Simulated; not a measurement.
Values are calculated unless marked as measured or tabulated.
Cf IV, 95 electrons, occupied as [Rn] 5f8 6f1 (not the ground configuration). Level of theory: Dirac Kohn-Sham, LDA (Slater exchange, Perdew-Wang correlation), spin-unpolarised, spherical densities, finite nucleus; open shells fill j = l - 1/2 first; Fermi nuclear charge, rms radius 5.84 fm (estimated from 0.836 A^(1/3) + 0.57 fm) (a radial shooting solver on a logarithmic mesh with Libxc functionals).

Spin-orbit splittings of the eigenvalues, e(l+1/2) - e(l-1/2), with zeta = 2 splitting/(2l+1) and mean radii in bohr:

| shell | occ. | splitting (eV) | zeta (eV) | <r> j=l-1/2 | <r> j=l+1/2 |
|---|---|---|---|---|---|
| 2p | 6 | 5260 | 3507 | 0.04102 | 0.05210 |
| 3p | 6 | 1232 | 821.2 | 0.1250 | 0.1448 |
| 3d | 10 | 240.5 | 96.21 | 0.1244 | 0.1301 |
| 4p | 6 | 331.6 | 221.1 | 0.2859 | 0.3242 |
| 4d | 10 | 59.54 | 23.81 | 0.3184 | 0.3295 |
| 4f | 14 | 16.32 | 4.664 | 0.3132 | 0.3185 |
| 5p | 6 | 85.00 | 56.66 | 0.6079 | 0.6884 |
| 5d | 10 | 12.70 | 5.081 | 0.7549 | 0.7823 |
| 5f | 8 | 1.843 | 0.5266 | 1.075 | 1.102 |
| 6p | 6 | 14.83 | 9.889 | 1.400 | 1.621 |
| 6f | 1 | 0.08204 | 0.02344 | 4.359 | 4.403 |

The calculation behind this took 0.28 s of wall time on one thread (processor not recorded).
